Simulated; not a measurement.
Consider the formal exchange of groups at a C–C bond: `C[CH2][In]([F])[Cl]` + `B1CN1` → `CC1BN1` + `[CH3][In]([F])[Cl]`.

Isolated molecules relaxed with PBE0-D4/def2-TZVP; ΔE leaves out vibrations. CCSD(T)/CBS is the MP2 limit (def2-TZVPP, def2-QZVPP) plus CCSD(T) − MP2 in def2-TZVPP, frozen cores. This one scheme is used for every species. Functionals use def2-TZVPP. B3LYP here is the variant with VWN-RPA as its local correlation; programs differ in this. Elements past krypton have def2 core potentials. For In outer-core shells are correlated without core-valence functions, which leaves a few kJ/mol of doubt a bond. Each species was taken in one conformer, which may not be the lowest.

```json
{"level": "PBE-QIDH", "ΔE (kcal/mol)": "-5.0"}
{"level": "B3LYP", "ΔE (kcal/mol)": "-4.5"}
```

(1) What does CCSD(T)/CBS give? (Best estimate.)

Largest T1 diagnostic among the species: 0.014.

## Answers

(1) Computed: -4.4 kcal/mol. The listed levels differ from it by -0.6, -0.1 kcal/mol.

Leaving LDA and LC-ωPBE aside and taking each functional with its dispersion term where it has one, the values, not all of them listed here, spread over 1.0 kcal/mol, from B97M-V to BLYP-D4. From BLYP to BHLYP (50 % exact exchange), in def2-TZVPP and without D4, ΔE moves by −0.7 kcal/mol.

CCSD(T)/CBS has its own doubt, a few kJ/mol and more with outer-core shells, so smaller differences from it don't rank the levels.

Wall times of runs on species here (7 to 10 atoms): BLYP-D4/def2-TZVPP single point (4 runs), 0.9 to 2.5 s each on 2 to 4 threads; CCSD(T)/def2-QZVPP single point, 8.6 min on 2 threads. They ran on various Arm Neoverse and Intel Xeon processors (where recorded). Some hosts were shared, so the times are rough. The program was a development build.
